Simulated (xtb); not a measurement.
H₄Cl₂Ga₂, singlet, from a rough starting geometry (GFN-xTB shapes and energies of metal compounds can be far from the true ones); GFN2-xTB (xtb).

xtb was given this input:
```
$ xtb mol.xyz --gfn 2 --opt vtight --json

# file mol.xyz
8

Ga     1.72636472     0.01554704     0.00813531
Ga    -1.63885663     0.02842842    -0.01593190
Cl     0.01114718     1.65039873    -0.00345178
H      2.38070270     0.01498939     1.38375117
H      2.35602665     0.00801185    -1.38402338
Cl    -0.01018139    -1.66559155     0.00918464
H     -2.35310761     0.01180443     1.39750199
H     -2.35215925    -0.01123359    -1.33680620
```

Predict the main parts of the log of this xtb run.


```
   ID    Z sym.   atoms
    1   31 Ga     1, 2
    2   17 Cl     3, 6
    3    1 H      4, 5, 7, 8

           -------------------------------------------------
          |                Calculation Setup                |
           -------------------------------------------------

           -------------------------------------------------
          |                 G F N 2 - x T B                 |
           -------------------------------------------------

          ...................................................
          :                      SETUP                      :
          :.................................................:
          :  # basis functions                  44          :
          :  # atomic orbitals                  40          :
          :  # shells                           16          :
          :  # electrons                        24          :
          :  max. iterations                   250          :
          :  Hamiltonian                  GFN2-xTB          :
          :  restarted?                      false          :
          :  GBSA solvation                  false          :
          :  PC potential                    false          :
          :  electronic temp.          300.0000000     K    :
          :  accuracy                    1.0000000          :
          :  -> integral cutoff          0.2500000E+02      :
          :  -> integral neglect         0.1000000E-07      :
          :  -> SCF convergence          0.1000000E-05 Eh   :
          :  -> wf. convergence          0.1000000E-03 e    :
          :  Broyden damping             0.4000000          :
          :  net charge                          0          :
          :  unpaired electrons                  0          :
          ...................................................

 iter      E             dE          RMSdq      gap      omega  full diag
   1    -13.6007145 -0.136007E+02  0.162E+01    7.69       0.0  T
   2    -13.7034830 -0.102768E+00  0.106E+01    7.10       1.0  T
   3    -13.7026100  0.873010E-03  0.258E+00    6.76       1.0  T
   4    -13.7064875 -0.387749E-02  0.892E-01    6.94       1.0  T
   5    -13.7069806 -0.493083E-03  0.446E-01    6.91       1.0  T
   6    -13.7070097 -0.291289E-04  0.366E-02    6.91       1.0  T
   7    -13.7070104 -0.709103E-06  0.273E-02    6.91       1.3  T
   8    -13.7070106 -0.222839E-06  0.209E-02    6.91       1.7  T
   9    -13.7070113 -0.681785E-06  0.712E-03    6.91       5.0  T
  10    -13.7070115 -0.159567E-06  0.504E-03    6.91       7.0  T
  11    -13.7070115 -0.312644E-07  0.112E-03    6.91      31.6  T
  12    -13.7070115 -0.188008E-08  0.707E-04    6.91      50.0  T
  13    -13.7070115 -0.138922E-08  0.295E-04    6.91     119.8  T

   *** convergence criteria satisfied after 13 iterations ***

         :::::::::::::::::::::::::::::::::::::::::::::::::::::
         ::                     SUMMARY                     ::
         :::::::::::::::::::::::::::::::::::::::::::::::::::::
         :: total energy             -13.684841974600 Eh    ::
         :: gradient norm              0.035744618020 Eh/a0 ::
         :: HOMO-LUMO gap              6.911804065071 eV    ::
         ::.................................................::
         :: SCC energy               -13.707006611622 Eh    ::
         :: -> isotropic ES            0.032828368753 Eh    ::
         :: -> anisotropic ES          0.000852928804 Eh    ::
         :: -> anisotropic XC          0.001296828101 Eh    ::
         :: -> dispersion             -0.006960491996 Eh    ::
         :: repulsion energy           0.022164637022 Eh    ::
         :: add. restraining           0.000000000000 Eh    ::
         :: total charge              -0.000000000000 e     ::
         :::::::::::::::::::::::::::::::::::::::::::::::::::::

      -----------------------------------------------------------
     |                   =====================                   |
[...]
 * total energy  :   -13.6848420 Eh     change       -0.1144986E-09 Eh
 * total energy  :   -13.6885319 Eh     change       -0.3689877E-02 Eh
 * total energy  :   -13.6887996 Eh     change       -0.2677840E-03 Eh
 * total energy  :   -13.6889067 Eh     change       -0.1070726E-03 Eh
 * total energy  :   -13.6889083 Eh     change       -0.1621553E-05 Eh
 * total energy  :   -13.6889173 Eh     change       -0.8990933E-05 Eh
 * total energy  :   -13.6889176 Eh     change       -0.2754937E-06 Eh
 * total energy  :   -13.6889184 Eh     change       -0.7956952E-06 Eh
 * total energy  :   -13.6889184 Eh     change       -0.1341020E-08 Eh
   *** GEOMETRY OPTIMIZATION CONVERGED AFTER 9 ITERATIONS ***
         :: total energy             -13.688918392970 Eh    ::
[...]
         9        2.0000           -0.4759871             -12.9523
        10        2.0000           -0.4723208             -12.8525
        11        2.0000           -0.4513758             -12.2826
        12        2.0000           -0.4407422             -11.9932 (HOMO)
        13                         -0.1735340              -4.7221 (LUMO)
        14                         -0.1690202              -4.5993
        15                         -0.1563409              -4.2543
        16                         -0.1483689              -4.0373
        17                         -0.1245946              -3.3904
        18                         -0.1229373              -3.3453
        19                         -0.0709035              -1.9294
        20                         -0.0666852              -1.8146
        21                         -0.0517844              -1.4091
        22                         -0.0337717              -0.9190
        23                         -0.0325140              -0.8848
       ...                                ...                  ...
        40                          1.2948504              35.2347
      -------------------------------------------------------------
                  HL-Gap            0.2672082 Eh            7.2711 eV
             Fermi-level           -0.3071381 Eh           -8.3577 eV

     #   Z          covCN         q      C6AA      α(0)
     1  31 Ga       3.532     0.114   215.854    32.948
     2  31 Ga       3.532     0.114   215.855    32.948
     3  17 Cl       1.566    -0.045   100.584    15.344
     4   1 H        0.906    -0.035     3.740     3.025
     5   1 H        0.906    -0.035     3.739     3.025
     6  17 Cl       1.566    -0.045   100.583    15.344
     7   1 H        0.906    -0.035     3.739     3.025
     8   1 H        0.906    -0.035     3.739     3.025

 Mol. C6AA /au·bohr⁶  :       3188.117620
 Mol. C8AA /au·bohr⁸  :     214117.195533
 Mol. α(0) /au        :        108.683335

Wiberg/Mayer (AO) data.
largest (>0.10) Wiberg bond orders for each atom

 ---------------------------------------------------------------------------
     #   Z sym  total        # sym  WBO       # sym  WBO       # sym  WBO
 ---------------------------------------------------------------------------
     1  31 Ga   3.130 --     5 H    0.796     4 H    0.796     6 Cl   0.717
                             3 Cl   0.717
     2  31 Ga   3.130 --     8 H    0.796     7 H    0.796     6 Cl   0.717
                             3 Cl   0.717
     3  17 Cl   1.622 --     2 Ga   0.717     1 Ga   0.717
     4   1 H    0.998 --     1 Ga   0.796     5 H    0.121
     5   1 H    0.998 --     1 Ga   0.796     4 H    0.121
     6  17 Cl   1.622 --     2 Ga   0.717     1 Ga   0.717
     7   1 H    0.998 --     2 Ga   0.796     8 H    0.121
     8   1 H    0.998 --     2 Ga   0.796     7 H    0.121
 ---------------------------------------------------------------------------

Topologies differ in total number of bonds
Writing topology from bond orders to xtbtopo.mol

molecular dipole:
                 x           y           z       tot (Debye)
 q only:        0.000      -0.000      -0.000
   full:       -0.000      -0.000      -0.001       0.002
molecular quadrupole (traceless):
                xx          xy          yy          xz          yz          zz
 q only:        0.269      -0.000      -0.056      -0.002      -0.001      -0.212
  q+dip:       -5.418       0.002       1.448       0.035       0.012       3.970
   full:       -1.634       0.001       3.319      -0.001      -0.024      -1.685

optimized geometry written to: xtbopt.xyz

           -------------------------------------------------
          | TOTAL ENERGY              -13.688918392970 Eh   |
          | GRADIENT NORM               0.000036765054 Eh/α |
          | HOMO-LUMO GAP               7.271104719034 eV   |
           -------------------------------------------------

normal termination of xtb
```
